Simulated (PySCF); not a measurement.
PySCF input for C4H5NO, SMILES C1=COCN=C1, PBE/def2-TZVP. Geometry: B3LYP-D3(BJ)/def2-SVP. The geometry has at least one imaginary mode, so it is a saddle point at that level. One conformer was computed; it need not be the lowest.

```python
import numpy as np
from pyscf import gto, scf, dft, lo
from pyscf.data import radii
from pyscf.prop.polarizability import rks as pol

mol = gto.M(
    atom='''
    C    -0.14605800   -1.41471621    0.00000000
    C     1.07406010   -0.83525717    0.00000000
    O     1.26838882    0.48371418   -0.00000000
    C     0.09561686    1.36710501   -0.00000000
    N    -1.19850199    0.76138005   -0.00000000
    C    -1.29287258   -0.51482643    0.00000000
    H    -0.26103249   -2.49735240    0.00000000
    H     2.01773902   -1.38999116    0.00000000
    H     0.20306064    2.01012145   -0.89200502
    H     0.20306064    2.01012145    0.89200503
    H    -2.30490282   -0.94610436    0.00000000
    ''',
    basis='def2-TZVP',
    charge=0,
    spin=0,
    symmetry=True,
    max_memory=1600,
    verbose=4,
)
mf = dft.RKS(mol, xc='pbe').density_fit(auxbasis='def2-universal-jkfit')
mf.grids.level = 3
mf.conv_tol = 1e-10
mf.max_cycle = 100
mf.kernel()
mf.analyze()

# [left out here: the lines that compute and print the populations, bond orders and multipoles]
```

It prints:

```
[...]
MO #175 (A' #118), energy= 4.05882444036176 occ= 0
MO #176 (A" #58), energy= 4.06937333338614 occ= 0
MO #177 (A' #119), energy= 4.12425150701134 occ= 0
MO #178 (A' #120), energy= 4.2041529521532 occ= 0
MO #179 (A" #59), energy= 4.21688152078801 occ= 0
MO #180 (A" #60), energy= 4.31767885708615 occ= 0
MO #181 (A' #121), energy= 4.3304571102166 occ= 0
MO #182 (A' #122), energy= 4.42401724649674 occ= 0
MO #183 (A' #123), energy= 4.49149192256061 occ= 0
MO #184 (A' #124), energy= 4.56271042835843 occ= 0
MO #185 (A' #125), energy= 4.60403101288879 occ= 0
MO #186 (A' #126), energy= 4.65223877121679 occ= 0
MO #187 (A" #61), energy= 4.71036144279171 occ= 0
MO #188 (A' #127), energy= 4.74777356071253 occ= 0
MO #189 (A' #128), energy= 4.8296830711348 occ= 0
MO #190 (A" #62), energy= 4.83020923327483 occ= 0
MO #191 (A' #129), energy= 5.00767665251862 occ= 0
MO #192 (A" #63), energy= 5.08054068725823 occ= 0
MO #193 (A" #64), energy= 5.15159172904121 occ= 0
MO #194 (A" #65), energy= 5.18664215742267 occ= 0
MO #195 (A' #130), energy= 5.18967740044389 occ= 0
MO #196 (A' #131), energy= 5.28067497133855 occ= 0
MO #197 (A' #132), energy= 5.3330185495727 occ= 0
MO #198 (A' #133), energy= 5.4324308944863 occ= 0
MO #199 (A' #134), energy= 5.58198684304195 occ= 0
MO #200 (A" #66), energy= 5.60624254499789 occ= 0
MO #201 (A' #135), energy= 5.65204201318546 occ= 0
MO #202 (A" #67), energy= 5.78806255189975 occ= 0
MO #203 (A' #136), energy= 5.79656695487355 occ= 0
MO #204 (A' #137), energy= 6.14120978355216 occ= 0
MO #205 (A' #138), energy= 6.29491125296076 occ= 0
MO #206 (A" #68), energy= 6.45623533053054 occ= 0
MO #207 (A' #139), energy= 6.63725251927007 occ= 0
MO #208 (A" #69), energy= 6.72314877630374 occ= 0
MO #209 (A' #140), energy= 7.00019872381763 occ= 0
MO #210 (A' #141), energy= 7.13463891622628 occ= 0
MO #211 (A' #142), energy= 22.0301974312025 occ= 0
MO #212 (A' #143), energy= 22.1825871131573 occ= 0
MO #213 (A' #144), energy= 22.3736329093569 occ= 0
MO #214 (A' #145), energy= 22.6209638754002 occ= 0
MO #215 (A' #146), energy= 32.0158958969668 occ= 0
MO #216 (A' #147), energy= 43.6311938212638 occ= 0
 ** Mulliken pop on meta-lowdin orthogonal AOs  **
 ** Mulliken pop  **
pop of  0 C 1s            1.99985
pop of  0 C 2s            0.98341
pop of  0 C 3s            0.00386
pop of  0 C 4s            0.00043
pop of  0 C 5s            0.00008
pop of  0 C 2px           1.02022
pop of  0 C 2py           1.09152
pop of  0 C 2pz           1.14258
pop of  0 C 3px           0.00566
pop of  0 C 3py           0.00371
pop of  0 C 3pz           0.00572
pop of  0 C 4px           0.00095
pop of  0 C 4py           0.00083
pop of  0 C 4pz           0.00016
pop of  0 C 3dxy          0.00164
pop of  0 C 3dyz          0.00056
pop of  0 C 3dz^2         0.00210
pop of  0 C 3dxz          0.00036
pop of  0 C 3dx2-y2       0.00073
pop of  0 C 4dxy          0.00029
pop of  0 C 4dyz          0.00024
pop of  0 C 4dz^2         0.00013
pop of  0 C 4dxz          0.00011
pop of  0 C 4dx2-y2       0.00072
pop of  0 C 4f-3          0.00092
pop of  0 C 4f-2          0.00001
pop of  0 C 4f-1          0.00063
pop of  0 C 4f+0          0.00042
pop of  0 C 4f+1          0.00041
pop of  0 C 4f+2          0.00008
pop of  0 C 4f+3          0.00023
pop of  1 C 1s            1.99985
pop of  1 C 2s            0.96451
pop of  1 C 3s            0.00528
pop of  1 C 4s            0.00079
pop of  1 C 5s            0.00014
pop of  1 C 2px           1.10538
pop of  1 C 2py           0.82884
pop of  1 C 2pz           0.93855
pop of  1 C 3px           0.00661
pop of  1 C 3py           0.00990
pop of  1 C 3pz           0.00099
pop of  1 C 4px           0.00079
pop of  1 C 4py           0.00074
pop of  1 C 4pz           0.00024
pop of  1 C 3dxy          0.00222
pop of  1 C 3dyz          0.00437
pop of  1 C 3dz^2         0.00199
pop of  1 C 3dxz          0.00077
pop of  1 C 3dx2-y2       0.00206
pop of  1 C 4dxy          0.00067
pop of  1 C 4dyz          0.00015
pop of  1 C 4dz^2         0.00012
pop of  1 C 4dxz          0.00007
pop of  1 C 4dx2-y2       0.00037
pop of  1 C 4f-3          0.00098
pop of  1 C 4f-2          0.00002
pop of  1 C 4f-1          0.00055
pop of  1 C 4f+0          0.00039
pop of  1 C 4f+1          0.00072
pop of  1 C 4f+2          0.00002
pop of  1 C 4f+3          0.00015
pop of  2 O 1s            1.99993
pop of  2 O 2s            1.60459
pop of  2 O 3s            0.00479
pop of  2 O 4s            0.00056
pop of  2 O 5s            0.00004
pop of  2 O 2px           1.60030
pop of  2 O 2py           1.31325
pop of  2 O 2pz           1.75328
pop of  2 O 3px           0.00434
pop of  2 O 3py           0.00539
pop of  2 O 3pz           0.00355
pop of  2 O 4px           0.00021
pop of  2 O 4py           0.00018
pop of  2 O 4pz           0.00025
pop of  2 O 3dxy          0.00199
pop of  2 O 3dyz          0.00102
pop of  2 O 3dz^2         0.00243
pop of  2 O 3dxz          0.00118
pop of  2 O 3dx2-y2       0.00275
pop of  2 O 4dxy          0.00013
pop of  2 O 4dyz          0.00006
pop of  2 O 4dz^2         0.00026
pop of  2 O 4dxz          0.00008
pop of  2 O 4dx2-y2       0.00012
pop of  2 O 4f-3          0.00033
pop of  2 O 4f-2          0.00002
pop of  2 O 4f-1          0.00021
pop of  2 O 4f+0          0.00014
pop of  2 O 4f+1          0.00011
pop of  2 O 4f+2          0.00005
pop of  2 O 4f+3          0.00014
pop of  3 C 1s            1.99986
pop of  3 C 2s            1.00770
pop of  3 C 3s            0.00437
pop of  3 C 4s            0.00118
pop of  3 C 5s            0.00012
pop of  3 C 2px           0.78731
pop of  3 C 2py           0.95497
pop of  3 C 2pz           1.15418
pop of  3 C 3px           0.01238
pop of  3 C 3py           0.00460
pop of  3 C 3pz           0.00476
pop of  3 C 4px           0.00101
pop of  3 C 4py           0.00051
pop of  3 C 4pz           0.00041
pop of  3 C 3dxy          0.00311
pop of  3 C 3dyz          0.00275
pop of  3 C 3dz^2         0.00178
pop of  3 C 3dxz          0.00166
pop of  3 C 3dx2-y2       0.00270
pop of  3 C 4dxy          0.00013
pop of  3 C 4dyz          0.00006
pop of  3 C 4dz^2         0.00019
pop of  3 C 4dxz          0.00002
pop of  3 C 4dx2-y2       0.00050
pop of  3 C 4f-3          0.00050
pop of  3 C 4f-2          0.00005
pop of  3 C 4f-1          0.00116
pop of  3 C 4f+0          0.00004
pop of  3 C 4f+1          0.00010
pop of  3 C 4f+2          0.00009
pop of  3 C 4f+3          0.00017
pop of  4 N 1s            1.99989
pop of  4 N 2s            1.38820
pop of  4 N 3s            0.00964
pop of  4 N 4s            0.00049
pop of  4 N 5s            0.00003
pop of  4 N 2px           1.36322
pop of  4 N 2py           1.29036
pop of  4 N 2pz           1.17983
pop of  4 N 3px           0.00800
pop of  4 N 3py           0.00663
pop of  4 N 3pz           0.00371
pop of  4 N 4px           0.00039
pop of  4 N 4py           0.00045
pop of  4 N 4pz           0.00018
pop of  4 N 3dxy          0.00140
pop of  4 N 3dyz          0.00183
pop of  4 N 3dz^2         0.00309
pop of  4 N 3dxz          0.00082
pop of  4 N 3dx2-y2       0.00372
pop of  4 N 4dxy          0.00012
pop of  4 N 4dyz          0.00006
pop of  4 N 4dz^2         0.00026
pop of  4 N 4dxz          0.00011
pop of  4 N 4dx2-y2       0.00018
pop of  4 N 4f-3          0.00076
pop of  4 N 4f-2          0.00004
pop of  4 N 4f-1          0.00028
pop of  4 N 4f+0          0.00011
pop of  4 N 4f+1          0.00015
pop of  4 N 4f+2          0.00002
pop of  4 N 4f+3          0.00021
pop of  5 C 1s            1.99985
pop of  5 C 2s            0.97811
pop of  5 C 3s            0.00537
pop of  5 C 4s            0.00084
pop of  5 C 5s            0.00013
pop of  5 C 2px           1.08078
pop of  5 C 2py           0.96079
pop of  5 C 2pz           0.91938
pop of  5 C 3px           0.00511
pop of  5 C 3py           0.01090
pop of  5 C 3pz           0.00113
pop of  5 C 4px           0.00055
pop of  5 C 4py           0.00135
pop of  5 C 4pz           0.00015
pop of  5 C 3dxy          0.00297
pop of  5 C 3dyz          0.00257
pop of  5 C 3dz^2         0.00182
pop of  5 C 3dxz          0.00068
pop of  5 C 3dx2-y2       0.00156
pop of  5 C 4dxy          0.00033
pop of  5 C 4dyz          0.00005
pop of  5 C 4dz^2         0.00015
pop of  5 C 4dxz          0.00001
pop of  5 C 4dx2-y2       0.00064
pop of  5 C 4f-3          0.00090
pop of  5 C 4f-2          0.00002
pop of  5 C 4f-1          0.00059
pop of  5 C 4f+0          0.00036
pop of  5 C 4f+1          0.00057
pop of  5 C 4f+2          0.00001
pop of  5 C 4f+3          0.00019
pop of  6 H 1s            0.85848
pop of  6 H 2s            0.00483
pop of  6 H 3s            0.00272
pop of  6 H 2px           0.00007
pop of  6 H 2py           0.00065
pop of  6 H 2pz           0.00038
pop of  7 H 1s            0.85512
pop of  7 H 2s            0.00625
pop of  7 H 3s            0.00323
pop of  7 H 2px           0.00067
pop of  7 H 2py           0.00035
pop of  7 H 2pz           0.00017
pop of  8 H 1s            0.86483
pop of  8 H 2s            0.00562
pop of  8 H 3s            0.00307
pop of  8 H 2px           0.00023
pop of  8 H 2py           0.00029
pop of  8 H 2pz           0.00059
pop of  9 H 1s            0.86483
pop of  9 H 2s            0.00562
pop of  9 H 3s            0.00307
pop of  9 H 2px           0.00023
pop of  9 H 2py           0.00029
pop of  9 H 2pz           0.00059
pop of  10 H 1s           0.86946
pop of  10 H 2s           0.00540
pop of  10 H 3s           0.00301
pop of  10 H 2px          0.00082
pop of  10 H 2py          0.00018
pop of  10 H 2pz          0.00008
 [note: PySCF takes these on meta-Lowdin orbitals]
 ** Mulliken atomic charges  **
charge of    0C =     -0.26854
charge of    1C =      0.12175
charge of    2O =     -0.30166
charge of    3C =      0.05163
charge of    4N =     -0.26419
charge of    5C =      0.02215
charge of    6H =      0.13287
charge of    7H =      0.13421
charge of    8H =      0.12536
charge of    9H =      0.12536
charge of   10H =      0.12105
Dipole moment(X, Y, Z, Debye):  0.90023, -1.10827,  0.00000
Mulliken charges [-0.1716  0.0174 -0.188   0.0203 -0.1646 -0.0904  0.1169  0.1269  0.11
  0.11    0.1132] spin [0. 0. 0. 0. 0. 0. 0. 0. 0. 0. 0.]
lowdin charges [-0.2287 -0.2503  0.2575 -0.3192  0.0997 -0.2385  0.1464  0.141   0.1265
  0.1265  0.139 ] spin [0. 0. 0. 0. 0. 0. 0. 0. 0. 0. 0.]
meta_lowdin charges [-0.2685  0.1218 -0.3017  0.0516 -0.2642  0.0221  0.1329  0.1342  0.1254
  0.1254  0.1211] spin [0. 0. 0. 0. 0. 0. 0. 0. 0. 0. 0.]
IAO charges [-0.3078  0.0984 -0.3099  0.0089 -0.2943  0.014   0.1637  0.1651  0.1557
  0.1557  0.1506] spin [0. 0. 0. 0. 0. 0. 0. 0. 0. 0. 0.]
bond order C1-C2: Mayer 1.700, Wiberg (Lowdin) 1.885
bond order C1-O3: Mayer 0.069, Wiberg (Lowdin) 0.222
bond order C2-O3: Mayer 1.235, Wiberg (Lowdin) 1.746
bond order C2-C4: Mayer 0.039, Wiberg (Lowdin) 0.182
bond order O3-C4: Mayer 0.901, Wiberg (Lowdin) 1.309
bond order C1-N5: Mayer 0.024, Wiberg (Lowdin) 0.205
bond order O3-N5: Mayer 0.016, Wiberg (Lowdin) 0.101
bond order C4-N5: Mayer 1.114, Wiberg (Lowdin) 1.454
bond order C1-C6: Mayer 1.105, Wiberg (Lowdin) 1.338
bond order C2-C6: Mayer 0.053, Wiberg (Lowdin) 0.266
bond order C4-C6: Mayer 0.049, Wiberg (Lowdin) 0.286
bond order N5-C6: Mayer 1.910, Wiberg (Lowdin) 2.173
bond order C1-H7: Mayer 0.934, Wiberg (Lowdin) 0.831
bond order C2-H7: Mayer 0.011, Wiberg (Lowdin) 0.114
bond order C1-H8: Mayer -0.016, Wiberg (Lowdin) 0.102
bond order C2-H8: Mayer 0.962, Wiberg (Lowdin) 0.852
bond order C4-H9: Mayer 0.944, Wiberg (Lowdin) 0.884
bond order C4-H10: Mayer 0.944, Wiberg (Lowdin) 0.884
bond order C6-H11: Mayer 0.957, Wiberg (Lowdin) 0.844
dipole / D [ 0.9002 -1.1083  0.    ] traceless quadrupole (Buckingham) / D A [[-2.4965  2.2597  0.    ]
 [ 2.2597  4.5306  0.    ]
 [ 0.      0.     -2.0341]]
ESP charges [-0.9627  0.5478 -0.5616  0.8589 -0.8672  0.8002  0.2684  0.0562 -0.0557
 -0.0557 -0.0285]
Isotropic polarizability 56.3184403678
Polarizability anisotropy 29.040931736
```

The calculation finished and met its thresholds.

Cost: roughly 70 core-seconds.
